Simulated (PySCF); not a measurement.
**Lr⁸⁴⁺: ionisation energy**

Lr⁸⁴⁺ [Ar] 3d1 (2D) → Lr⁸⁵⁺ [Ar] (1S), as a difference of total energies. Calculation: PySCF 2.14, in an uncontracted even-tempered set (16 s from 32 bohr⁻², ratio 2.5; 13 p from 41 bohr⁻², ratio 2.5; 7 d from 41 bohr⁻², ratio 2.5; 4 f from 140 bohr⁻², ratio 2.7; 3 g from 210 bohr⁻², ratio 2.7); the spin-free X2C one-electron Hamiltonian (Gaussian nucleus). Correlated levels: outer shells: [Ne] frozen; virtual orbitals above 40 to 60 times the deepest correlated orbital energy dropped. The calculations carry no spin-orbit coupling.

```json
{"method": "UHF", "ionisation energy (eV)": "11915.9"}
{"method": "LDA", "ionisation energy (eV)": "11914.9"}
{"method": "PBE", "ionisation energy (eV)": "11918.1"}
{"method": "PBE0", "ionisation energy (eV)": "11918.0"}
{"method": "r2SCAN", "ionisation energy (eV)": "11919.3"}
{"method": "revPBE", "ionisation energy (eV)": "11918.1"}
{"method": "M06-2X", "ionisation energy (eV)": "11919.3"}
{"method": "MP2 (outer shells)", "ionisation energy (eV)": "11915.8"}
{"method": "SCS-MP2 (outer shells)", "ionisation energy (eV)": "11915.8"}
```

A first-order spin-orbit estimate (lowest level to lowest level, LS coupling) adds 211.6 eV.

Breit and QED terms and the two-electron picture change are absent.

First order in ζ underestimates the shift of j = l − 1/2 levels at high Z.

For comparison: 12120 ± 200 eV (theoretical estimate listed by NIST; NIST Atomic Spectra Database, ionization energies).
